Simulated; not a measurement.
Th38+, configuration [Kr] 4d10 4f6 (the NIST ground configuration). Calculated with a radial shooting solver on a logarithmic mesh with Libxc functionals: scalar-relativistic Kohn-Sham, r2SCAN, spin-unpolarised, spherical densities, finite nucleus; meta-GGA in the generalised Kohn-Sham scheme; Fermi nuclear charge, rms radius 5.7848 fm.

Normalised radial functions P(r) = r R(r), r in bohr:

r               3s      3d       4s
0.0005558   0.3571  0.0000   0.1921
0.000816    0.4649  0.0001   0.2500
0.001208    0.5990  0.0002   0.3220
0.001773    0.7508  0.0004   0.4034
0.002624    0.9132  0.0012   0.4902
0.003852    1.0480  0.0033   0.5616
0.005701    1.0985  0.0093   0.5866
0.00837     0.9661  0.0253   0.5116
0.01239     0.5275  0.0681   0.2699
0.01819    -0.2519  0.1724  -0.1543
0.02691    -1.2138  0.4149  -0.6647
0.03951    -1.7110  0.8854  -0.8868
0.05848    -0.9168  1.6493  -0.3555
0.08585     1.1521  2.4566   0.7944
0.1271      2.8281  2.7252   1.2248
0.1865      2.3485  1.9876  -0.2703
0.2761      0.8193  0.7974  -2.0179
0.4053      0.1053  0.1462  -1.6073
0.5998      0.0031  0.0080  -0.4030
0.8806      0.0000  0.0001  -0.0265
1.303       0.0000  0.0000  -0.0002
1.913       0.0000  0.0000  0.0000

3s: eigenvalue -6570.1 eV, 2 radial nodes at r = 0.0163, 0.0705 bohr, <r> = 0.152 bohr, 90 % of the charge inside 0.223 bohr. 3d: eigenvalue -4799.7 eV, 0 radial nodes, <r> = 0.141 bohr, 90 % of the charge inside 0.218 bohr. 4s: eigenvalue -2622.8 eV, 3 radial nodes at r = 0.0161, 0.0665, 0.178 bohr, <r> = 0.320 bohr, 90 % of the charge inside 0.455 bohr.

The run behind this took 0.15 s of wall time on one thread (processor not recorded).
